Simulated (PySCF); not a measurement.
## A ladder of Hamiltonians for Rg⁹⁹⁺ (roentgenium, charge +99)

Occupied: 1s1/2, 2s1/2, 2p1/2, 2p3/2, 3s1/2. Hartree-Fock calculated with PySCF 2.14 in an uncontracted even-tempered set (18 s from 22 bohr⁻², ratio 2.3; 17 p from 27 bohr⁻², ratio 2.3), Gaussian nucleus throughout. NR is non-relativistic, sf-X2C the spin-free one-electron X2C Hamiltonian, X2C adds the bare one-electron spin-orbit term, X2C-SNSO screens it by Boettger's factors, DC is four-component Dirac-Coulomb, and the Gaunt and Breit terms are added at first order (total energies over the DC spinors, levels after relaxing the spinors in that mean field). QED terms are absent. Levels marked empty are virtual spinors of this ion; the basis has s and p functions only, so 3d, which can lie below the n = 4 levels, is absent.

```csv
Hamiltonian,E (hartree)
NR,-24856.1902
sf-X2C,-29956.4596
X2C,-30230.7262
X2C-SNSO,-30218.3080
DC,-30253.3021
DC+Gaunt,-30192.1269
DC+Breit,-30196.9984
```

```
   level (eV)         NR     sf-X2C        X2C   X2C-SNSO         DC   DC+Gaunt   DC+Breit
        1s1/2  -159896.1  -199149.6  -198922.7  -198933.1  -199374.2  -198388.4  -198447.2
        2s1/2   -37213.0   -49118.0   -49059.2   -49061.8   -49149.4   -49018.0   -49030.4
        2p1/2   -36602.6   -39962.3   -48358.5   -48117.4   -48227.4   -48006.8   -48022.2
        2p3/2   -36602.6   -39962.3   -37579.7   -37617.9   -37660.2   -37547.4   -37564.3
        3s1/2   -15893.9   -19669.6   -19658.6   -19659.1   -19680.5   -19644.6   -19649.2
3p1/2 (empty)   -15529.5   -16917.9   -19202.0   -19139.1   -19168.5   -19112.5   -19118.4
3p3/2 (empty)   -15529.5   -16917.9   -16235.8   -16246.8   -16256.6   -16226.9   -16232.9
4s1/2 (empty)    -8693.3   -10280.2   -10275.9   -10276.1   -10284.2   -10270.8   -10272.9
```

Question: How large are the two-electron picture-change error of X2C and the Breit correction in the total energy?

Answer: X2C-1e lies 22.5760 hartree above Dirac-Coulomb; Gaunt adds 61.1753 and the full Breit term 56.3037 hartree.

| interval (eV) | X2C | X2C-SNSO | DC | DC+Gaunt | DC+Breit |
| --- | --- | --- | --- | --- | --- |
| 2p3/2 − 2p1/2 | 10780 | 10500 | 10570 | 10460 | 10460 |
| 3p3/2 − 3p1/2 | 2966 | 2892 | 2912 | 2886 | 2885 |

Weight of the small component: 1s1/2 0.201, 2s1/2 0.0504, 2p1/2 0.0508, 2p3/2 0.0391, 3s1/2 0.0198, 3p1/2 0.0196, 3p3/2 0.0165, 4s1/2 0.0102.

The whole ladder took 130 s of wall time on 1 thread of Neoverse-V2 (shared host), launched as `OMP_NUM_THREADS=1 python relrun3.py TASK.json OUT` (a driver that calls PySCF for each Hamiltonian).

Dirac-Coulomb iterations, started from the X2C spinors:

```
with_ssss True, with_gaunt False, with_breit False
light speed = 137.03599967994
init E= -29751.159896603
cycle= 1 E= -30253.2797244008  delta_E= -502  |g|= 14.2  |ddm|= 0.38
cycle= 2 E= -30253.3021333709  delta_E= -0.0224  |g|= 0.184  |ddm|= 0.0182
cycle= 3 E= -30253.3021456485  delta_E= -1.23e-05  |g|= 0.00339  |ddm|= 0.00064
cycle= 4 E= -30253.3021456535  delta_E= -5.05e-09  |g|= 2.68e-05  |ddm|= 1.08e-05
```
